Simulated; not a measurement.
Correlation energies from several functionals, in hartree. Species: Og [Rn] 5f14 6d10 7s2 7p6; Si4+ [Ne]. Calculated with a radial shooting solver on a logarithmic mesh with Libxc functionals: non-relativistic Kohn-Sham, r2SCAN, spin-polarised, spherical densities, point nucleus; meta-GGA in the generalised Kohn-Sham scheme. Every spin shell is full or empty, so the densities are truly spherical. Functionals are evaluated on that one density, not self-consistently.

| functional | Og | Si4+ |
|---|---|---|
| PW92 | -12.885 | -0.87736 |
| VWN5 | -12.933 | -0.88189 |
| Wigner | -6.4050 | -0.53543 |
| Chachiyo | -12.760 | -0.86258 |
| PBE | -7.8600 | -0.39076 |
| PBEsol | -8.7236 | -0.46068 |
| P86 | -8.7862 | -0.44533 |
| PW91 | -8.3917 | -0.43444 |
| AM05 | -12.235 | -0.79235 |
| OP (B88) | -6.4969 | -0.43444 |
| TPSS | -7.8543 | -0.39412 |
| revTPSS | -7.9088 | -0.40291 |
| SCAN | -7.9012 | -0.37861 |
| Tao-Mo | -7.7231 | -0.35455 |

Time and hardware: of two timed runs behind this, the shorter took 0.1 s of wall time and the longer 0.38 s, on one thread (processor not recorded).
